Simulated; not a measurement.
Reactions of C2H8GeO (`OC[CH2][GeH3]`).

Program: an electronic-structure code. Geometries: PBE0-D4/def2-TZVP. ΔE: electronic, gas phase. CCSD(T)/CBS adds triple-zeta CCSD(T) − MP2 to the extrapolated MP2 energy (def2 sets, frozen cores). This one scheme is used for every species. Elements past krypton have def2 core potentials. For Ge, Te outer-core shells are correlated without core-valence functions, which leaves a few kJ/mol of doubt a bond. Scalar relativity is left out up to krypton. Each species was taken in one conformer, which may not be the lowest.

```csv
reaction,CCSD(T)/CBS(def2) (kcal/mol)
`OC[CH2][GeH3]` + HCl → `[Cl][GeH3]` + ethanol,?
`OC[CH2][GeH3]` + `C=C(N)OC` → `C=C(N)[O][GeH3]` + `CCCO`,-19.0
`OC[CH2][GeH3]` + `CCB(F)S` → `FB(S)[CH2][GeH3]` + `CCCO`,-5.5
`OC[CH2][GeH3]` + `C[Te]BF` → `C[Te][GeH3]` + `OCCBF`,-7.3
`OC[CH2][GeH3]` + `F[SiH]1CO1` → `F[Si]1([GeH3])CO1` + ethanol,?
`OC[CH2][GeH3]` + `CO[SiH](C)F` → `CO[Si](C)(F)[GeH3]` + ethanol,-5.5
```

Fill in the missing values. (Estimate.)

The calculation gave: `OC[CH2][GeH3]` + HCl → `[Cl][GeH3]` + ethanol: -19.9 kcal/mol; `OC[CH2][GeH3]` + `F[SiH]1CO1` → `F[Si]1([GeH3])CO1` + ethanol: -7.9 kcal/mol.

Largest T1 diagnostic: 0.013, for `F[Si]1([GeH3])CO1`.

Wall times of runs on species here: PBE0-D4/def2-TZVP vibrational analysis (11 runs), 1.5 s to 4.8 min each. They ran on 2 to 4 threads of various AMD EPYC and Arm Neoverse processors (where recorded), plus one NVIDIA H100 GPU for one of the runs. Some shared hosts and GPUs; development build.
